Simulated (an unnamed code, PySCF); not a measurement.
System: C$_{2}$H$_{8}$NSi (charge 0, doublet). It need not be the lowest isomer of its formula. SMILES: [SiH2]N(C)C
Coordinates optimised at B3LYP-D3(BJ)/def2-TZVP (unnamed code):
```
N
C 1 1.4498
H 2 1.0897 1 110.44
H 2 1.0959 3 108.05 1 120.66
H 2 1.0976 3 108.27 4 116.37
C 1 1.4498 2 113.73 3 178.90
H 6 1.0897 1 110.44 2 -178.90
H 6 1.0959 7 108.05 1 -120.66
H 6 1.0976 7 108.27 8 -116.37
Si 1 1.7311 2 122.01 3 -17.84
H 10 1.4930 1 106.32 2 40.26
H 10 1.4930 11 110.34 3 -140.38
```
Charge 0, spin multiplicity 2.

Wanted: atomisation energy (electronic, to ground-state atoms), in kcal/mol. Valence correlation only, unless marked. Open shells are spin-unrestricted. Spin-orbit coupling is left out. No relativistic terms. The coupled-cluster limit lacks core correlation, which all-electron functionals hold. Basis-set limits of correlation are two-point, X^-3; Hartree-Fock from the larger set. [CCSD(T)-MP2]/basis is that difference in the basis named.

| level | program | atomisation energy (kcal/mol) |
|---|---|---|
| HF/def2-TZVPD | PySCF | 730.1 |
| HF-D4/def2-TZVPD | PySCF + dftd4 | 751.1 |
| BLYP/def2-TZVPD | unnamed code | 986.9 |
| revPBE-D3(BJ)/def2-TZVPD | unnamed code + dftd3 | 990.6 |

### Question
Predict the RI-MP2/CBS(cc-pV(T+d)Z,cc-pV(Q+d)Z)+[CCSD(T)-MP2]/cc-pV(T+d)Z result (unnamed code).

### Answer
997.0 kcal/mol, so revPBE-D3(BJ)/def2-TZVPD differs from it by -6.4 kcal/mol.
